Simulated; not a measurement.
Q: The mean radii <r> (bohr) of the occupied orbitals of an atom or ion are listed with their occupations. Method: Dirac Kohn-Sham, PBE, spin-unpolarised, spherical densities, point nucleus; computed with a radial shooting solver on a logarithmic mesh with Libxc functionals.

| orbital | occ. | <r> |
|---|---|---|
| 1s1/2 | 2 | 0.01478 |
| 2s1/2 | 2 | 0.06090 |
| 2p1/2 | 2 | 0.04965 |
| 2p3/2 | 4 | 0.05894 |
| 3s1/2 | 2 | 0.1499 |
| 3p1/2 | 1.66667 | 0.1401 |
| 3p3/2 | 3.33333 | 0.1542 |

Name the element and its charge. Open shells, if any, are shared by 2j + 1.

A: Z = 87, francium, charge +70: Fr70+ in [Ne] 3s2 3p5. The 1s radius gives Z: for a bare nucleus <r> = (2 gamma + 1)/(2Z) with gamma = sqrt(1 - (Z/c)^2), 0.01463 bohr for Z = 87, and screening makes it slightly larger (0.01478 here). The occupations add up to 17, and the charge is Z minus that.

Time and hardware: the calculation behind this took 0.06 s (wall time) on one thread (processor not recorded).
